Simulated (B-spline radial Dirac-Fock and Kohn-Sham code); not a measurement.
## Magnetic form factor of the 5d shell of Ds³⁴⁺

System: the Ds³⁴⁺ ion, [Xe] 4f14 5d8 (predicted ground configuration).

Model: Dirac-Fock orbitals of the configuration average with a finite nucleus. Program: an atomic code on a B-spline grid. ⟨j_K⟩ is the integral of the 5d radial density with the spherical Bessel function j_K(4πsr), s = sin θ/λ.

| s (Å⁻¹) | ⟨j0⟩ | ⟨j2⟩ | ⟨j4⟩ |
| --- | --- | --- | --- |
| 0 | 1.0000 | 0.0000 | 0.0000 |
| 0.09 | 0.9797 | 0.0081 | 0.0000 |
| 0.1 | 0.9750 | 0.0100 | 0.0000 |
| 0.13 | 0.9581 | 0.0166 | 0.0001 |
| 0.15 | 0.9445 | 0.0220 | 0.0002 |
| 0.19 | 0.9122 | 0.0345 | 0.0004 |
| 0.22 | 0.8838 | 0.0455 | 0.0007 |
| 0.27 | 0.8294 | 0.0660 | 0.0016 |
| 0.33 | 0.7544 | 0.0934 | 0.0035 |
| 0.4 | 0.6575 | 0.1270 | 0.0071 |
| 0.48 | 0.5406 | 0.1644 | 0.0136 |
| 0.58 | 0.3958 | 0.2044 | 0.0255 |
| 0.7 | 0.2399 | 0.2355 | 0.0452 |
| 0.85 | 0.0924 | 0.2421 | 0.0748 |
| 1.03 | -0.0043 | 0.2072 | 0.1092 |
| 1.25 | -0.0262 | 0.1297 | 0.1338 |
| 1.51 | 0.0124 | 0.0428 | 0.1266 |

Radial moments of the shell: ⟨r²⟩ = 0.3426, ⟨r⁴⟩ = 0.1630, ⟨r⁶⟩ = 0.09813 in powers of bohr.

Values without a named source are computed, but for edge energies of neutral atoms, which are taken from tables.
